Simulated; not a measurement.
Problem. Pa3+, configuration [Rn] 5f1 6f1 (not the ground configuration). Method: scalar-relativistic Kohn-Sham, MS2 meta-GGA, spin-polarised, spherical densities, finite nucleus; open shells are filled with parallel spins first (spin-orbit coupling, left out, can overturn this in heavy ions); meta-GGA in the generalised Kohn-Sham scheme; Fermi nuclear charge, rms radius 5.6995 fm; computed with a radial shooting solver on a logarithmic mesh with Libxc functionals. Some entries of the table are withheld. Estimate them.

orbital,occ.,eigenvalue (hartree),<r^2> (bohr^2),<r> (bohr)
1s down,1,-4152.241,0.0002700,0.01387
1s up,1,-4152.241,0.0002700,0.01387
2s up,1,-774.5845,0.004037,0.05824
2s down,1,-774.5844,0.004037,0.05824
2p up,3,-646.1991,0.003591,0.05412
2p down,3,-646.1990,0.003591,0.05412
3s up,1,-195.9028,0.02584,0.1502
3s down,1,-195.9002,0.02584,0.1502
3p up,3,-160.0775,0.02761,0.1542
3p down,3,-160.0745,0.02761,0.1542
3d up,5,-128.4053,0.02300,0.1403
3d down,5,-128.4027,0.02300,0.1403
4s up,1,-50.55826,0.1196,0.3257
4s down,1,-50.55623,0.1196,0.3257
4p up,3,-38.82518,0.1392,0.3502
4p down,3,-38.82334,0.1392,0.3502
4d up,5,-26.79513,0.1525,0.3640
4d down,5,-26.79269,0.1525,0.3640
4f up,7,-14.01440,0.1539,0.3622
4f down,7,-14.01029,0.1538,0.3622
5s up,1,-12.01328,0.5206,0.6829
5s down,1,-12.00490,0.5201,0.6826
5p up,3,-8.43497,0.6600,0.7673
5p down,3,-8.42175,0.6589,0.7667
5d up,5,-4.59034,0.9252,0.9030
5d down,5,-4.56839,0.9236,0.9020
6s up,1,-2.76811,2.451,1.484
6s down,1,-2.75373,2.478,1.493
6p up,3,-1.86819,3.496,1.770
6p down,3,-1.85688,3.492,1.770
5f up,1,-1.16870,2.313,1.393
5f down,0,-1.13252,2.302,1.389
6d up,0,-0.96773,6.709,2.437
6d down,0,-0.93447,6.620,2.420
7s up,0,(1),11.76,3.255
7s down,0,(2),11.80,3.265
7p up,0,-0.68110,17.47,3.978
6f up,1,-0.41781,24.86,4.721
7f up,0,-0.23625,78.04,8.309

Solution. 
(1) 7s up eigenvalue (hartree): -0.89797
(2) 7s down eigenvalue (hartree): -0.84918

Time and hardware: the calculation behind this needed 0.4 s on one thread of Arm Neoverse N1. The host was shared with other jobs, which can slow a run.
